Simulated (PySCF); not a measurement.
H4Al2Br2, singlet, at a GFN2-xTB geometry (such geometries of metal compounds can be far from the true shape); WB97X/6-31G (PySCF).

Input for PySCF:
```python
from pyscf import gto, scf, dft

mol = gto.Mole()
mol.atom = '''
    Al    1.642276    0.010345    0.004045
    Al   -1.642220   -0.010356   -0.014179
    Br   -0.011294    1.791732    0.000344
    H     2.309321    0.016102    1.384940
    H     2.311322    0.013001   -1.376158
    Br    0.011268   -1.791727    0.004384
    H    -2.324566   -0.013104    1.359229
    H    -2.295890   -0.016036   -1.401721
'''
mol.basis = '6-31g'
mol.charge = 0
mol.spin = 0
mol.verbose = 4
mol.build()

mf = dft.RKS(mol)
mf.xc = 'wb97x'
mf.small_rho_cutoff = 0
mf.kernel()
```

What the program printed (banner, timings and long lists left out):

```
PySCF version 2.14.0

[INPUT] verbose = 4
[INPUT] num. atoms = 8
[INPUT] num. electrons = 100
[INPUT] charge = 0
[INPUT] spin (= nelec alpha-beta = 2S) = 0
[INPUT] symmetry False subgroup None
[INPUT] Mole.unit = angstrom
[INPUT] Symbol           X                Y                Z      unit          X                Y                Z       unit  Magmom
[INPUT]  1 Al     1.642276000000   0.010345000000   0.004045000000 AA    3.103451860946   0.019549216759   0.007643942174 Bohr   0.0
[INPUT]  2 Al    -1.642220000000  -0.010356000000  -0.014179000000 AA   -3.103346036283  -0.019570003746  -0.026794426720 Bohr   0.0
[INPUT]  3 Br    -0.011294000000   1.791732000000   0.000344000000 AA   -0.021342566851   3.385882768619   0.000650065787 Bohr   0.0
[INPUT]  4 H      2.309321000000   0.016102000000   1.384940000000 AA    4.363984223707   0.030428370058   2.617157298955 Bohr   0.0
[INPUT]  5 H      2.311322000000   0.013001000000  -1.376158000000 AA    4.367765565682   0.024568329345  -2.600561724129 Bohr   0.0
[INPUT]  6 Br     0.011268000000  -1.791727000000   0.004384000000 AA    0.021293433972  -3.385873319989   0.008284559330 Bohr   0.0
[INPUT]  7 H     -2.324566000000  -0.013104000000   1.359229000000 AA   -4.392793098476  -0.024762971136   2.568570550566 Bohr   0.0
[INPUT]  8 H     -2.295890000000  -0.016036000000  -1.401721000000 AA   -4.338603312128  -0.030303648134  -2.648868793051 Bohr   0.0

nuclear repulsion = 675.517489391097
number of shells = 44
number of NR pGTOs = 288
number of NR cGTOs = 88
basis = 6-31g
ecp = {}

******** <class 'pyscf.dft.rks.RKS'> ********
method = RKS
initial guess = minao
damping factor = 0
level_shift factor = 0
DIIS = <class 'pyscf.scf.diis.CDIIS'>
diis_start_cycle = 1
diis_space = 8
diis_damp = 0
SCF conv_tol = 1e-09
SCF conv_tol_grad = None
SCF max_cycles = 50
direct_scf = True
direct_scf_tol = 1e-13
XC library pyscf.dft.libxc version 7.1.2
    S. Lehtola, C. Steigemann, M. J. T. Oliveira, and M. A. L. Marques,  SoftwareX 7, 1–5 (2018)
XC functionals = wb97x
    J.-D. Chai and M. Head-Gordon,  J. Chem. Phys. 128, 084106 (2008)
radial grids:
    Treutler-Ahlrichs [JCP 102, 346 (1995); DOI:10.1063/1.469408] (M4) radial grids

becke partition: Becke, JCP 88, 2547 (1988); DOI:10.1063/1.454033
pruning grids: <function nwchem_prune>
grids dens level: 3
symmetrized grids: False
atomic radii adjust function: <function treutler_atomic_radii_adjust>
small_rho_cutoff = 0
Set gradient conv threshold to 3.16228e-05
Initial guess from minao.
tot grids = 118440
init E= -5632.93585231604
  HOMO = -0.328348821718732  LUMO = -0.00270369236821644  gap/eV = 8.86126
cycle= 1 E= -5634.84732799676  delta_E= -1.91  |g|= 0.333  |ddm|= 2.36
  HOMO = -0.399323908547689  LUMO = 0.0110439127934328  gap/eV = 11.16668
cycle= 2 E= -5634.88211575611  delta_E= -0.0348  |g|= 0.17  |ddm|= 0.749
  HOMO = -0.397120765340899  LUMO = 0.0237809728447087  gap/eV = 11.45332
cycle= 3 E= -5634.88542625299  delta_E= -0.00331  |g|= 0.0309  |ddm|= 0.16
  HOMO = -0.393258435190802  LUMO = 0.0291947180604115  gap/eV = 11.49554
cycle= 4 E= -5634.88567832788  delta_E= -0.000252  |g|= 0.00587  |ddm|= 0.0496
  HOMO = -0.393250921131536  LUMO = 0.0292143038262909  gap/eV = 11.49586
cycle= 5 E= -5634.88570534694  delta_E= -2.7e-05  |g|= 0.000891  |ddm|= 0.02
  HOMO = -0.393415029568155  LUMO = 0.0291169512529619  gap/eV = 11.49768
cycle= 6 E= -5634.8857060104  delta_E= -6.63e-07  |g|= 0.000246  |ddm|= 0.00337
  HOMO = -0.393390588996661  LUMO = 0.0291266314340439  gap/eV = 11.49728
cycle= 7 E= -5634.88570605043  delta_E= -4e-08  |g|= 5.32e-05  |ddm|= 0.000777
  HOMO = -0.393396448142195  LUMO = 0.029124220741497  gap/eV = 11.49737
cycle= 8 E= -5634.88570605337  delta_E= -2.94e-09  |g|= 5.38e-06  |ddm|= 0.000266
  HOMO = -0.393396321667082  LUMO = 0.0291241728596496  gap/eV = 11.49737
cycle= 9 E= -5634.88570605342  delta_E= -4.27e-11  |g|= 6.8e-07  |ddm|= 2.66e-05
  HOMO = -0.393396436319831  LUMO = 0.0291240343244725  gap/eV = 11.49737
Extra cycle  E= -5634.8857060534  delta_E= 1.55e-11  |g|= 2.1e-07  |ddm|= 2.51e-06
converged SCF energy = -5634.8857060534
```
